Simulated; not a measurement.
# Reading a saddle point

A first-order saddle point of CH7NOSi, closed shell, PBE0-D4/def2-TZVP, with one imaginary mode of 581i cm⁻¹:

Si1  (-0.704, -0.483, -0.283)
O2  (0.466, 1.357, -0.469)
C3  (1.388, 0.484, -0.517)
H4  (0.831, -0.863, -0.576)
H5  (-1.153, -0.027, -1.608)
H6  (-1.161, -1.905, -0.100)
N7  (-1.136, 0.164, 1.212)
H8  (1.950, 0.318, -1.453)
H9  (1.980, 0.250, 0.387)
H10  (-0.958, 1.121, 1.460)
H11  (-1.503, -0.416, 1.946)
(Å)

Computed with an electronic-structure code (basis: def2-TZVPP and def2-QZVPP); correlated methods freeze the cores. Extrapolation: Hartree–Fock as exp(−7.88 √X), correlation as X^−2.97.

Which contacts change along the imaginary mode, and what lies on either side? (A judgement: the text doesn't fix the answer.)

Computed: The step is CH₇NOSi ([CH3][O][SiH2][NH2]) → SiNH₅ ([NH2][SiH3]) + CH₂O ([CH2][O]), with the molecules in contact on both sides. Shortening one way: Si1–H4; lengthening the same way: Si1–O2, C3–H4.
```csv
pair,one side (Å),saddle (Å),other side (Å)
Si1–H4,2.94,1.61,1.50
Si1–O2,1.65,2.19,3.98
C3–H4,1.10,1.46,3.66
```

Which side is lower, and how far does the saddle lie above each? (An estimate is asked for; the value comes from the calculation.)

By the calculation: The side with Si1–O2, C3–H4 short is lower by 2.115 eV; the saddle lies 3.251 eV above it and 1.136 eV above the other (CCSD(T) at an estimated basis limit (MP2 extrapolated from triple and quadruple zeta, plus CCSD(T) − MP2 in triple zeta); electronic energies).

T1 diagnostic: at most 0.016.

Labels in which every atom is bracketed show which atoms are joined, not bond orders.

For scale, one of the runs: CCSD(T)/def2-TZVPP, 233 basis functions (an equivalent command: `dft run in.yaml --threads 4`). Hardware: 4 CPU threads, shared host. Wall time 100 s; peak host memory 4.2 GiB.
